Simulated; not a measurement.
Reactions of `Cl[SiH2]S[Si](Cl)(Cl)Cl`.

Gas-phase electronic energies from the program, PBE0-D4/def2-TZVP geometries. CCSD(T)/CBS adds triple-zeta CCSD(T) − MP2 to the extrapolated MP2 energy (def2 sets, frozen cores). This one scheme is used for every species, atoms too. DFT in def2-TZVPP. No spin–orbit coupling; open shells (•) take unrestricted orbitals. Spin–orbit coupling would lower the free atoms: a little for Cl, S, Si. For Se outer-core shells are correlated without core-valence functions, so the limit isn't a true one: a few kJ/mol of doubt a bond, and 10 to 20 or more in all where bonds break to atoms. Scalar relativity is left out up to krypton. Each species was taken in one conformer, which may not be the lowest.

```
                                                                        reaction  ωB97X-V (kJ/mol)  HF/CBS(def2) (kJ/mol)  CCSD(T)/CBS(def2) (kJ/mol)
                   `Cl[SiH2]S[Si](Cl)(Cl)Cl` + H₂ → `Cl[SiH2]S[SiH](Cl)Cl` + HCl                72                     48                          74
                           `Cl[SiH2]S[Si](Cl)(Cl)Cl` → 4 Cl• + 2 H• + S• + 2 Si•              2943                   2134                        2919
     `Cl[SiH2]S[Si](Cl)(Cl)Cl` + `OB(O)O` → `OB(O)O[Si](Cl)(Cl)Cl` + `S[SiH2]Cl`               -48                    -80                         -44
         `Cl[SiH2]S[Si](Cl)(Cl)Cl` + `C=CS` → `C=CS[Si](Cl)(Cl)Cl` + `S[SiH2]Cl`                 7                      6                           7
                `Cl[SiH2]S[Si](Cl)(Cl)Cl` + H–F → `F[Si](Cl)(Cl)S[SiH2]Cl` + HCl               -52                    -72                         -46
               `Cl[SiH2]S[Si](Cl)(Cl)Cl` + H–F → `F[SiH2]Cl` + `S[Si](Cl)(Cl)Cl`               -78                   -113                         -71
                       `Cl[SiH2]S[Si](Cl)(Cl)Cl` → `S[Si](Cl)(Cl)Cl` + `[SiH]Cl`               269                    235                         262
`Cl[SiH2]S[Si](Cl)(Cl)Cl` + `O[SiH2]F` → `O[SiH](F)[SiH2]Cl` + `S[Si](Cl)(Cl)Cl`                73                     75                          80
               `Cl[SiH2]S[Si](Cl)(Cl)Cl` + H₂O → `O[Si](Cl)(Cl)Cl` + `S[SiH2]Cl`               -49                    -82                         -41
          `Cl[SiH2]S[Si](Cl)(Cl)Cl` + H₂Se → `Cl[Si](Cl)(Cl)[SeH]` + `S[SiH2]Cl`                 4                     -8                           3
```

Largest T1 diagnostic: 0.013, for `[SiH]Cl`.

Wall-clock times of runs on species here (2 to 10 atoms): PBE0-D4/def2-TZVPP single point (20 runs), 0.05 to 9 s each on 2 to 4 threads, plus one NVIDIA H100 GPU for 5 of the runs; wB97X-V/def2-TZVPP single point (20 runs), 0.15 to 13 s each on 2 to 4 threads, plus one NVIDIA H100 GPU for 5 of the runs; CCSD(T)/def2-TZVPP single point (20 runs), 0.1 s to 2.2 min each on 2 to 4 threads, plus one NVIDIA H100 GPU for 6 of the runs; PBE0-D4/def2-TZVP relaxation (20 runs), 0.15 to 56 s each on 2 to 4 threads, plus one NVIDIA H100 GPU for 5 of the runs; PBE0-D4/def2-TZVP vibrational analysis (14 runs), 0.15 s to 2.7 min each on 2 to 4 threads. They ran on various AMD EPYC, Arm Neoverse and Intel Xeon processors (where recorded). Some hosts and some GPUs were shared, and the program was a development build.
